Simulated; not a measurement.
Harmonic frequencies (cm⁻¹) at PBE0-D4/def2-TZVP from the program: 64, 147, 192, 258, 295, 389, 595, 726, 798, 910, 999, 1106, 1163, 1277, 1340, 2555, 2575, 2646.

Each molecule was computed in one conformer, which needn't be the lowest.

**Question.** Which molecule is it?
A. `F[B]1C=[CH][GeH2]1`
B. `BB(F)BF`
C. `C[BH][SbH2]`
D. `B[S][AlH2]`

**Answer.** B.

Wall-clock times of runs on species here: PBE0-D4/def2-TZVP vibrational analysis (4 runs), 59 s to 2.2 min each. They ran on 2 to 4 threads of Arm Neoverse V1 (where recorded). Some shared hosts; development build.
